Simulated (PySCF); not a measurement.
Lowest empty level (eV) of eight compounds of closed-shell metals: PBE beside M06-2X, computed with PySCF for isolated molecules in the bases named; differences from unrounded values. The eight are the first of their class met in an unordered collection, after screening for sound electronic states; none was chosen by its value. Each molecule has one DFT geometry for both levels.

```csv
molecule,basis,M06-2X,PBE,difference
"C2H6MgSe, SMILES C[CH2][Mg][SeH]",def2-TZVP,-0.71,?,?
"CH5NSZn, SMILES C[S][Zn][NH2]",def2-TZVP,-0.01,-1.36,-1.34
"GaFBr₂, SMILES [F][Ga]([Br])[Br]",def2-TZVP,-1.25,?,?
"Ga(F)2(NCO) (CF2GaNO), SMILES O=C=[N][Ga]([F])[F]",def2-TZVP,-1.20,?,?
"Zn(Et)(NH2) (C2H7NZn), SMILES C[CH2][Zn][NH2]",def2-TZVP,0.44,-0.78,-1.22
"AlFH4O2Si, SMILES [SiH3][O][Al]([F])[OH]",def2-TZVP,-0.48,-1.93,-1.44
"Al(H)(vinyl)(OMe) (C₃H₇AlO), SMILES C=[CH][AlH][O]C",def2-TZVP,-0.40,-1.97,-1.56
"Be(SMe)(SeH) (CH₄BeSSe), SMILES C[S][Be][SeH]",def2-TZVPD,-0.39,-1.75,-1.36
```

**Question.** Fill in the missing entries. (An estimate is asked for; the answer gives what the named calculation found.)

**Answer.** 
- Ga(F)2(NCO) (CF2GaNO), SMILES O=C=[N][Ga]([F])[F], PBE: -3.01
- Ga(F)2(NCO) (CF2GaNO), SMILES O=C=[N][Ga]([F])[F], difference: -1.81
- C2H6MgSe, SMILES C[CH2][Mg][SeH], PBE: -1.71
- C2H6MgSe, SMILES C[CH2][Mg][SeH], difference: -1.00
- GaFBr₂, SMILES [F][Ga]([Br])[Br], PBE: -3.06
- GaFBr₂, SMILES [F][Ga]([Br])[Br], difference: -1.81

PBE lies below M06-2X in 8 and above it in 0 of the eight; the mean signed difference is -1.44 and the largest -1.81 eV.
